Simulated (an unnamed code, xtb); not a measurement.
One start relaxed at several levels (xtb for GFN2-xTB, else the unnamed code in def2-TZVP with def2 ECPs; correlated levels with the program's default frozen cores; the unnamed code runs restricted): BiCl3, start shape: pyramidal, angles summing to 284°.

```xyz
4

Bi     0.2965     0.6285     0.6616
Cl    -0.2069     1.2968    -1.6031
Cl    -1.7286    -0.6571     0.9352
Cl     1.6390    -1.2681     0.0063
```
Charge 0, spin multiplicity 1.

MP2 started from a stationary point reached with PBE0-D3(BJ)/def2-TZVP with def2 ECPs. Bonds are judged by distance (1.2 times the sum of covalent radii, 1.32 for bridging hydrogen, 1.5 where pieces are held stiffly; atoms across a flat four-ring of two O, N, S or halogen bridges, and doubly bridged s-block atoms, are not joined).

```
level        first stationary point  lowering from it (kcal/mol)                                final structure  point group  Bi–Cl bonds (Å)  lowest mode (cm⁻¹)  rough cost (core-s, shared machine)
-----------  ----------------------  ---------------------------  ---------------------------------------------  -----------  ---------------  ------------------  -----------------------------------
GFN2-xTB                    minimum                          0.0  same bonds, pyramidal, angles summing to 282°          C3v            2.473                  85                                    -
PBE0-D3(BJ)                 minimum                          0.0  same bonds, pyramidal, angles summing to 294°          C3v            2.424                 103                                  100
MP2                         minimum                          0.0  same bonds, pyramidal, angles summing to 294°          C3v            2.416                 106       200 (from a pre-relaxed start)
```

Spin–orbit coupling is left out, which matters for heavy atoms.
